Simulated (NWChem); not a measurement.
C₃H₃NOSi; SMILES N#CC1=C[SiH2]O1

```xyz
9

N     -0.0736    -3.0257     0.0000
C     -0.0115    -1.8537     0.0000
C      0.0984    -0.4226     0.0000
C      1.2084     0.3812     0.0000
Si    -0.0355     1.7631     0.0000
O     -1.0695     0.3251     0.0000
H      2.2651     0.0984     0.0000
H     -0.2341     2.5841     1.2366
H     -0.2341     2.5841    -1.2366
```
Atoms are numbered in this order, from 1.

All runs: NWChem. Pople sets run with spherical d functions. All runs use the structure optimised with PBE-D3(BJ)/def2-SVP. Vertical excitations in the gas phase; the lowest state need not have the same character in each row.

```tsv
level	lowest excitation, singlet (eV)	oscillator strength of that lowest state	lowest state with f > 0.02, singlet (eV)	oscillator strength of that bright state	orbital gap (eV)
PBE/6-31G*, full TDDFT	4.30	0.001	4.48	0.076	3.50
B3LYP/6-31G*, full TDDFT	4.77	0.002	4.87	0.120	5.19
CAM-B3LYP/6-31G*, full TDDFT	5.09	0.145	5.09	0.145	8.07
BHandHLYP/6-31G*, full TDDFT	5.30	0.187	5.30	0.187	7.76
```
